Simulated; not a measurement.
C2H6GeSe can be A, `[CH3][GeH2][CH]=[Se]`, or B, `C=[C]([GeH3])[SeH]`.

Program: an electronic-structure code. Geometries: PBE0-D4/def2-TZVP. ΔE: electronic, gas phase. CBS: MP2 limit from def2 TZ/QZ plus the TZ coupled-cluster correction, frozen cores. Functionals use def2-TZVPP. B3LYP here is the variant with VWN-RPA as its local correlation; programs differ in this. For Ge, Se outer-core shells are correlated without core-valence functions, which leaves a few kJ/mol of doubt a bond. Scalar relativity is left out up to krypton. Each species was taken in one conformer, which may not be the lowest.

A:

```xyz
10

C     0.2815    1.4669   -0.0236
Ge    0.0572   -0.3061    0.7342
C    -0.4150   -1.5938   -0.6640
Se   -0.6099   -1.1967   -2.3593
H    -0.6437    1.7886   -0.5019
H     0.5447    2.1774    0.7609
H     1.0710    1.4549   -0.7750
H    -1.0685   -0.3447    1.7889
H     1.3503   -0.8146    1.4052
H    -0.5675   -2.6319   -0.3655
```

B:

Z-matrix (Å, degrees):
```
Ge
C 1 1.945
H 1 1.536 2 109.8
H 1 1.537 2 108.6 3 -121.0
H 1 1.538 2 108.9 3 118.9
Se 2 1.907 1 117.9 3 -62.6
C 2 1.330 1 122.2 3 113.1
H 6 1.469 2 95.6 1 -26.3
H 7 1.087 2 122.8 1 -179.5
H 7 1.085 2 120.7 1 0.4
```

Which is lower in electronic energy at CCSD(T)/CBS, and by how much? (An estimate is asked.)

Computed: A, by 5.3 kcal/mol.

Give E(B) − E(A) in kcal/mol with r2SCAN-D4, MP2/def2-TZVPP, PBE0-D4, HF/def2-TZVPP, B2PLYP, B3LYP-D4, CCSD/def2-TZVPP. (Estimate.)

Computed: r2SCAN-D4 3.1, MP2/def2-TZVPP 5.6, PBE0-D4 3.0, HF/def2-TZVPP 1.8, B2PLYP 4.9, B3LYP-D4 3.0, CCSD/def2-TZVPP 4.3. None reverses the order clearly.

Largest T1 diagnostic: 0.013.

The D4 term adds −0.7 kcal/mol with B3LYP and −0.3 kcal/mol with PBE0; it sums over pairs of atoms, weighted by their polarisabilities, and B3LYP, whose exchange is more repulsive, gets the larger term. In def2-TZVPP, CCSD(T) changes the Hartree–Fock value by +3.2 kcal/mol (the triples alone add +0.7 kcal/mol) and MP2 changes it by +3.8 kcal/mol.

Wall-clock times of runs on species here (10 atoms): PBE0-D4/def2-TZVPP single point (2 runs), 4 to 4.1 s each; r2SCAN-D4/def2-TZVPP single point (2 runs), 5.5 to 6 s each; B3LYP-D4/def2-TZVPP single point (2 runs), 6 to 6.5 s each; PBE0-D4/def2-TZVP relaxation (2 runs), 33 to 49 s each; CCSD(T)/def2-TZVPP single point (2 runs), 4.2 to 4.6 min each. They ran on 4 threads of Arm Neoverse V1. The hosts were shared, so the times are rough. The program was a development build.
